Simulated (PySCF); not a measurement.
# NMR parameters of (H2In-mu-TeMe)2

(H2In-mu-TeMe)2, C2H10In2Te2, point group C1.

Geometry:
```csv
atom,x (Å),y (Å),z (Å)
In1,1.400,-1.171,0.585
H2,0.831,-2.655,1.263
H3,2.998,-0.572,0.327
Te4,-0.062,-0.991,-1.907
C5,-1.535,-2.487,-1.358
In6,-1.414,1.181,-0.551
H7,-0.872,2.665,-1.245
H8,-2.997,0.543,-0.285
Te9,0.059,1.007,1.935
C10,1.538,2.477,1.348
H11,-1.154,-3.065,-0.507
H12,-1.689,-3.139,-2.225
H13,-2.470,-1.982,-1.087
H14,2.480,2.238,1.857
H15,1.175,3.465,1.656
H16,1.677,2.451,0.261
```

GIAO calculations in PySCF on the PBE0-D3(BJ)/def2-SVP structure: isolated species, scalar relativity only through the core potential, equivalent atoms averaged; basis pcSseg-1 (def2-TZVP on In, def2-TZVP on Te).

**Question.** Give the isotropic shieldings (ppm) with PBE0, wB97X-D.

**Answer.** 
```csv
atoms,environment,PBE0,wB97X-D
C5/C10,"carbon bonded to Te, 3 H",179.4,182.2
H2/H3/H7/H8,hydrogen on a In bonded to 2 Te,25.65,25.93
H11/H12/H13/H14/H15/H16,hydrogen on a carbon bonded to Te,29.47,29.72
HOMO–LUMO gap (eV),–,5.62,8.75
```

**Question.** And the chemical shifts, against references computed in the same way?

**Answer.** 
```json
{"atoms": "C5/C10", "nucleus, reference": "¹³C, TMS", "PBE0": "5.0", "wB97X-D": "2.4"}
{"atoms": "H2/H3/H7/H8", "nucleus, reference": "¹H, TMS", "PBE0": "5.62", "wB97X-D": "5.45"}
{"atoms": "H11/H12/H13/H14/H15/H16", "nucleus, reference": "¹H, TMS", "PBE0": "1.79", "wB97X-D": "1.66"}
```

**Question.** Which part of the shielding of C5/C10 depends on the functional?

**Answer.** Diamagnetic: PBE0 247, wB97X-D 247 ppm; paramagnetic: PBE0 -68, wB97X-D -65 ppm. The diamagnetic part, set mainly by inner electrons, hardly moves; the paramagnetic part goes with low-lying magnetically allowed excitations and carries the spread.

In, Te is described by an effective core potential, so it has no shielding of its own here; spin–orbit effects on the atoms bonded to it, which can be large, are absent, and the values of these neighbours are rough.

Cost: of two timed runs behind this (inputs of 16 atoms), the shorter needed 91 s of wall time and the longer 97 s, on one thread of Intel Xeon 6975P-C. The hosts were shared, so the times are rough.
